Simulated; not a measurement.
Reactions of C$_{3}$H$_{10}$AlB, SMILES `CC[BH][AlH][CH3]`.

Program: an electronic-structure code. Geometries: PBE0-D4/def2-TZVP. ΔE: electronic, gas phase. CCSD(T)/CBS adds triple-zeta CCSD(T) − MP2 to the extrapolated MP2 energy (def2 sets, frozen cores). This one scheme is used for every species. DFT in def2-TZVPP. For Ge outer-core shells are correlated without core-valence functions, which leaves a few kJ/mol of doubt a bond. Scalar relativity is left out up to krypton. One conformer a species, not always the lowest.

```json
{"reaction": "`CC[BH][AlH][CH3]` + H₂O → `[CH3][AlH][BH]O` + `CC`", "MP2/CBS(def2) (kJ/mol)": "-133", "ωB97M-V (kJ/mol)": "-141", "CCSD(T)/CBS(def2) (kJ/mol)": "-134"}
{"reaction": "`CC[BH][AlH][CH3]` + `[SiH3]S` → `CCBS[SiH3]` + `[CH3][AlH2]`", "MP2/CBS(def2) (kJ/mol)": "-142", "ωB97M-V (kJ/mol)": "-134", "CCSD(T)/CBS(def2) (kJ/mol)": "-132"}
{"reaction": "`CC[BH][AlH][CH3]` + H₂S → `CCBS` + `[CH3][AlH2]`", "MP2/CBS(def2) (kJ/mol)": "-144", "ωB97M-V (kJ/mol)": "-139", "CCSD(T)/CBS(def2) (kJ/mol)": "-135"}
{"reaction": "`CC[BH][AlH][CH3]` + H₂ → `[BH2][AlH][CH3]` + `CC`", "MP2/CBS(def2) (kJ/mol)": "-21", "ωB97M-V (kJ/mol)": "-27", "CCSD(T)/CBS(def2) (kJ/mol)": "-27"}
{"reaction": "`CC[BH][AlH][CH3]` + CH₃NH₂ → `CCBCN` + `[CH3][AlH2]`", "MP2/CBS(def2) (kJ/mol)": "-46", "ωB97M-V (kJ/mol)": "-49", "CCSD(T)/CBS(def2) (kJ/mol)": "-41"}
{"reaction": "`CC[BH][AlH][CH3]` + H₂S → `[CH3][AlH][BH]S` + `CC`", "MP2/CBS(def2) (kJ/mol)": "-120", "ωB97M-V (kJ/mol)": "-116", "CCSD(T)/CBS(def2) (kJ/mol)": "-117"}
{"reaction": "`CC[BH][AlH][CH3]` + `[SiH3]NP` → `CCN([SiH3])P` + `[BH2][AlH][CH3]`", "MP2/CBS(def2) (kJ/mol)": "59", "ωB97M-V (kJ/mol)": "60", "CCSD(T)/CBS(def2) (kJ/mol)": "58"}
{"reaction": "`CC[BH][AlH][CH3]` + `C[CH2][Ge][OH]` → `C[CH2][Ge][O]C` + `CC[BH][AlH2]`", "MP2/CBS(def2) (kJ/mol)": "94", "ωB97M-V (kJ/mol)": "86", "CCSD(T)/CBS(def2) (kJ/mol)": "88"}
{"reaction": "`CC[BH][AlH][CH3]` + `C[S][AlH][F]` → `CCBSC` + `[CH3][AlH][AlH][F]`", "MP2/CBS(def2) (kJ/mol)": "-31", "ωB97M-V (kJ/mol)": "-29", "CCSD(T)/CBS(def2) (kJ/mol)": "-33"}
{"reaction": "`CC[BH][AlH][CH3]` + `[SiH3]S` → `CCS[SiH3]` + `[BH2][AlH][CH3]`", "MP2/CBS(def2) (kJ/mol)": "39", "ωB97M-V (kJ/mol)": "43", "CCSD(T)/CBS(def2) (kJ/mol)": "41"}
```

Largest T1 diagnostic: 0.014, for `C[CH2][Ge][O]C`.

Wall times of runs on species here (2 to 15 atoms): PBE0-D4/def2-TZVPP single point (23 runs), 0.05 to 14 s each on 2 to 4 threads, plus one NVIDIA H100 GPU for 2 of the runs; wB97M-V/def2-TZVPP single point (23 runs), 0.15 to 26 s each on 2 to 4 threads, plus one NVIDIA H100 GPU for 2 of the runs; CCSD(T)/def2-TZVPP single point (23 runs), 0.1 s to 19 min each on 2 to 4 threads, plus one NVIDIA H100 GPU for 5 of the runs; PBE0-D4/def2-TZVP vibrational analysis (19 runs), 0.15 s to 6.6 min each on 2 to 4 threads, plus one NVIDIA H100 GPU for one of the runs. They ran on various AMD EPYC, Arm Neoverse and Intel Xeon processors (where recorded). Some hosts and some GPUs were shared, so the times are rough. The program was a development build.
